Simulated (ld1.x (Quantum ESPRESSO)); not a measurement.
# gadolinium: PAW pseudisation with revPBE, scalar-relativistic reference atom.

ld1.x (Quantum ESPRESSO) 7.5 input, shortened:

```
&input
   title='Gd', zed=64., rel=1, dft='REVPBE', iswitch=3,
   config='[Xe] 4f6 5d2 6s2 6p0'
 /
 &inputp
   pseudotype=3, lpaw=.true., tm=.true., lloc=-2, rcloc=4.30,
   nlcc=.true., new_core_ps=.true.,
   which_augfun='BG', rmatch_augfun=1.00
 /
8
6S  1  0   2.00   0.00  2.85  3.10  0.0
6S  1  0   0.00   1.50  2.85  3.10  0.0
6P  2  1   0.00   0.00  3.65  4.60  0.0
6P  2  1   0.00   0.50  3.65  4.60  0.0
5D  3  2   2.00   0.00  2.60  2.95  0.0
5D  3  2   0.00   0.20  2.60  2.95  0.0
4F  4  3   6.00   0.00  0.90  1.20  0.0
4F  4  3   0.00   1.05  0.90  1.20  0.0
 &test
   configts(1)='4f6 5d2 6s2 6p0'
 /
```

Problem. Is a potential produced?

Solution. No. ld1.x (Quantum ESPRESSO) 7.5 stopped with "run_pseudo: Errors in PS-KS equation": the pseudo-atom solver did not find the valence states with the expected number of nodes, which is the usual sign of a ghost state. Before that it printed "Warning: n=1, l=0 expected 0 nodes, found 1".

The calculation behind this lasted 0.79 s of wall time on one thread (processor not recorded).
